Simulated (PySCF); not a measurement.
H4F2Ga2, singlet, at a GFN2-xTB geometry (such geometries of metal compounds can be far from the true shape), atoms displaced at random by about 0.08 Å a coordinate.

The PySCF input:
```python
from pyscf import gto, scf, dft

mol = gto.M(
    atom='''
Ga    1.438845   -0.011118    0.078569
Ga   -1.569840   -0.063412    0.084948
F     0.077853    1.237772    0.111952
H     2.192093    0.148069    1.248566
H     2.188651    0.056339   -1.349287
F    -0.006343   -1.311201    0.024166
H    -2.185189   -0.049774    1.380738
H    -2.176291   -0.013415   -1.279197
''',
    basis='sto-3g',
    charge=0,
    spin=0,
    verbose=4,
)

mf = dft.RKS(mol)
mf.xc = 'b3lyp'
mf.kernel()
g = mf.nuc_grad_method()
grad = g.kernel()
```

Q: What is the computed HOMO-LUMO gap (B3LYP/STO-3G, gradient (PySCF))?

A: 2.54 eV

Q: Predict the total energy from B3LYP/STO-3G, gradient.

A: -4003.697725 Ha

Q: Give the nuclear repulsion energy at the level B3LYP/STO-3G, gradient.

A: 560.9718 Eh

Q: Give the dipole moment at the level B3LYP/STO-3G, gradient.

A: 0.83 D

Q: Give the number of basis functions at the level B3LYP/STO-3G, gradient.

A: 50
